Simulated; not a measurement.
Values are calculated unless marked as measured or tabulated.
Species: the osmium ion Os70+. Configuration: 1s1.75 2s2 2p2.25 (fractional occupations, a model configuration). Code: a radial shooting solver on a logarithmic mesh with Libxc functionals. Model: non-relativistic Kohn-Sham, LDA (Slater exchange, Perdew-Wang correlation), spin-polarised, spherical densities, point nucleus; open shells are filled with parallel spins first (spin-orbit coupling, left out, can overturn this in heavy ions); relativity is left out, which matters for an element this heavy.

Normalised radial functions P(r) = r R(r), r in bohr:

```
   r/bohr * 2s down, o 2p down (the largest magnitude, 3.77, reaches the edge; | marks zero, & curves that meet)
0.0006627                             o *
 0.000803                             o *
 0.000973                             o  *
 0.001179                             o  *
 0.001429                             o   *
 0.001731                             o    *
 0.002081                             o     *
 0.002521                             o      *
 0.003055                             |o      *
 0.003701                             |o       *
 0.004485                             |o        *
 0.005434                             | o        *
 0.006584                             | o         *
 0.007978                             |  o         *
 0.009666                             |   o         *
  0.01171                             |     o       *
  0.01408                             |       o    *
  0.01706                             |         *o
  0.02067                             |      *      o
  0.02504                             | *              o
  0.03035                         *   |                   o
  0.03677                  *          |                       o
  0.04455           *                 |                         o
  0.05398     *                       |                          o
  0.06541  *                          |                         o
  0.07925   *                         |                      o
  0.09603      *                      |                 o
   0.1154            *                |            o
   0.1399                  *          |       o
   0.1695                       *     |   o
   0.2053                           * | o
   0.2488                            *o
```

2s down: eigenvalue -17772.2 eV, 1 radial node at r = 0.0266 bohr, <r> = 0.0812 bohr, 90 % of the charge inside 0.124 bohr. 2p down (empty): eigenvalue -17536.6 eV, 0 radial nodes, <r> = 0.0683 bohr, 90 % of the charge inside 0.109 bohr.

The run behind this took 0.04 s on one thread (processor not recorded).
